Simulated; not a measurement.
Two members of one family (Series CuX(py)), computed with an electronic-structure code in the gas phase. The two geometries come from different levels. Binding counts from free atoms in the multiplicity of their measured ground term, without zero-point energy. Names give formal oxidation states. A dash marks a value that wasn't run or was left out as unsound. The structures are stationary points that may keep the symmetry of their start. Remarks come from the PBE and PBE0 runs and from stability tests at other levels; not every state was tested. HOMO above LUMO (over both spins in singlets and doublets, within one spin in higher multiplets; at PBE or PBE0), or a gap under 0.15 eV within one spin, warns that the state may not be the lowest or that an electron is smeared out.

First: Cu(py)(NCS) (singlet, charge 0, r2SCAN-D4/def2-SVP geometry).

Cartesian coordinates in Å:
```
Cu -1.0227 -1.0596 -1.2319
N -0.0275 -0.0319 -0.0368
C -0.5118 1.1369 0.4437
C 0.2007 1.9297 1.3372
C 1.4650 1.5111 1.7594
C 1.9681 0.3045 1.2641
C 1.1983 -0.4354 0.3736
H -1.5045 1.4310 0.0902
H -0.2373 2.8647 1.6947
H 2.0484 2.1128 2.4610
H 2.9514 -0.0676 1.5627
H 1.5567 -1.3843 -0.0362
N -1.9784 -2.0414 -2.3760
C -2.6224 -2.6964 -3.1403
S -3.4839 -3.5742 -4.1653
```

```tsv
level	HOMO (eV)	LUMO (eV)	gap (eV)	vertical IE (eV)	vertical triplet (eV)	binding per atom (eV)
PBE-D4/def2-SVP	-4.35	-3.21	1.14	–	–	5.08
PBE-D4/def2-TZVP	-4.63	-3.35	1.28	7.38	3.00	4.98
r2SCAN-D4/def2-TZVP	-4.81	-3.25	1.56	–	3.01	4.79
PBE0-D4/def2-SVP	-5.31	-2.53	2.78	–	–	4.90
PBE0-D4/def2-TZVP	-5.57	-2.60	2.97	7.51	3.34	4.81
```

Metal–donor distances: 2 × N 1.79 to 1.86 Å. Remarks: restricted SCF unstable in HF, gap within one spin near zero at PBE or PBE0 (triplet).

Second: Cu(py)(CF3) (singlet, charge 0, PBE-D4/def2-SVP geometry).

```xyz
16

Cu   -0.0214   -1.6729    0.7591
N     0.0000    0.0742   -0.0372
C     0.6699    0.3002   -1.1938
C     0.7093    1.5586   -1.8026
C     0.0326    2.6287   -1.1984
C    -0.6601    2.3948   -0.0022
C    -0.6531    1.1089    0.5457
H     1.1868   -0.5648   -1.6359
H     1.2666    1.6909   -2.7418
H     0.0461    3.6309   -1.6542
H    -1.2065    3.2012    0.5103
H    -1.1848    0.8829    1.4828
C    -0.0421   -3.4302    1.5669
F    -1.0649   -4.2380    1.1197
F    -0.1845   -3.4073    2.9384
F     1.1062   -4.1582    1.3432
```

Question: Estimate the same table for the second.

Answer: 
```csv
level,HOMO (eV),LUMO (eV),gap (eV),vertical IE (eV),vertical triplet (eV),binding per atom (eV)
PBE-D4/def2-SVP,-4.64,-3.12,1.52,–,–,4.89
PBE-D4/def2-TZVP,-5.02,-3.24,1.78,8.13,3.34,4.78
r2SCAN-D4/def2-TZVP,-5.12,-3.13,1.99,–,3.30,4.61
PBE0-D4/def2-SVP,-5.86,-2.36,3.50,–,–,4.71
PBE0-D4/def2-TZVP,-6.19,-2.42,3.76,8.20,3.50,4.61
```

Metal–donor distances: 1 × N 1.92 Å, 1 × C 1.93 Å. Remarks: restricted SCF unstable in HF, gap within one spin near zero at PBE or PBE0 (triplet).

Run times: 24 timed runs behind this (inputs of 15 to 16 atoms) took 3.4 s to 1.9 min of wall time each (median 11 s), on 2 to 4 threads of AMD EPYC 7R13 or Arm Neoverse V1, plus one NVIDIA H100 GPU for 9 of the runs. Among them: PBE-D4/def2-SVP single point (3 runs, 15 to 16 atoms), 3.9 to 6 s each on 2 to 4 threads; PBE-D4/def2-SVP relaxation (16 atoms), 7.5 s on one NVIDIA H100 GPU, with 2 threads; r2SCAN-D4/def2-TZVP single point (4 runs, 15 to 16 atoms), 5.5 s to 1.9 min each on 2 to 4 threads, plus one NVIDIA H100 GPU for 2 of the runs; r2SCAN-D4/def2-SVP relaxation (15 atoms), 25 s on 4 threads. The times give a sense of scale, and aren't a controlled comparison. The hosts and some GPUs were shared with other jobs. The program was a development build.
